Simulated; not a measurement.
Calculated with an electronic-structure code (gas phase, PBE0-D4/def2-TZVP geometries, no zero-point term in ΔE). CBS: MP2 limit from def2 TZ/QZ plus the TZ coupled-cluster correction, frozen cores. This one scheme is used for every species. For Ga outer-core shells are correlated without core-valence functions, which leaves a few kJ/mol of doubt a bond. Scalar relativity is left out up to krypton.

Reaction (ligand exchange at a B–N bond): `B[NH][GaH2]` + `BNC` → `BN(B)C` + `[NH2][GaH2]`

```json
{"species": "`B[NH][GaH2]`", "MP2/CBS(def2) energy (Eh)": "-2006.43152"}
{"species": "`BNC`", "MP2/CBS(def2) energy (Eh)": "-121.13042"}
{"species": "`BN(B)C`", "MP2/CBS(def2) energy (Eh)": "-146.52513"}
{"species": "`[NH2][GaH2]`", "MP2/CBS(def2) energy (Eh)": "-1981.02436"}
```

**Question.** Work out ΔE.

**Answer.** ΔE = (-146.52513) + (-1981.02436) − (-2006.43152) − (-121.13042) = 0.01245 Eh = +32.7 kJ/mol. CCSD(T)/CBS gives +34.4 kJ/mol.

Largest T1 diagnostic among the species: 0.014.

From BLYP to BHLYP (50 % exact exchange), in def2-TZVPP and without D4, ΔE moves by −4.2 kJ/mol. At CCSD(T), def2-SVP lies +11.9 kJ/mol from the extrapolated value and def2-TZVPP +3.7 kJ/mol.

Wall times of runs on species here (6 to 11 atoms): PBE0-D4/def2-TZVPP single point (4 runs), 0.45 to 2.8 s each; PBE0-D4/def2-TZVP vibrational analysis (4 runs), 11 s to 1.9 min each. They ran on 2 to 4 threads of various AMD EPYC and Arm Neoverse processors. The hosts were shared, so the times are rough. The program was a development build.
